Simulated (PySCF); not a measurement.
# Dipole response of Pa⁷⁰⁺ (protactinium, charge +70)

[Ar] 3d3, high-spin 4F determinant. Computed with PySCF 2.14 in an even-tempered Gaussian basis (17 s from 22 bohr⁻², ratio 2.5; 13 p from 29 bohr⁻², ratio 2.5; 7 d from 29 bohr⁻², ratio 2.5; 4 f from 100 bohr⁻², ratio 2.7; 3 g from 160 bohr⁻², ratio 2.7), with scalar relativity by spin-free X2C-1e. Coupled (time-dependent) response in atomic units; α is the mean over directions.

| method | mean α (bohr³) | C₆ (like pair) | S(−4) |
| --- | --- | --- | --- |
| UHF | 0.001118 | 4.531e-05 | 9.073e-07 |
| PBE0 | 0.001116 | 4.519e-05 | 9.085e-07 |

S(−4) is the Cauchy moment in α(ω) = α(0) + S(−4) ω² + …

Spin-orbit coupling is absent.

α(iu) at PBE0:

```
u (hartree)  α(iu) (bohr³)
          0       0.001116
       5.00       0.001094
       10.0       0.001034
       20.0      0.0008595
       30.0      0.0006927
       40.0      0.0005669
       50.0      0.0004777
       75.0      0.0003481
        100      0.0002789
        150      0.0002001
        250      0.0001191
```

A single London oscillator, α(iu) = α/(1 + u²/ω²), gives C₆ = (3/4) ω α². Matching the computed C₆ needs ω = 4 × 4.519e-05 / (3 × 0.001116²) = 48.4 hartree.

For an ion, C₆ is the dispersion term alone; charge-induced terms of lower order in 1/R come first.

Spin-orbit coupling is strong in this species (close to jj coupling), so the high-spin LS determinant is a model state, not a physical level.
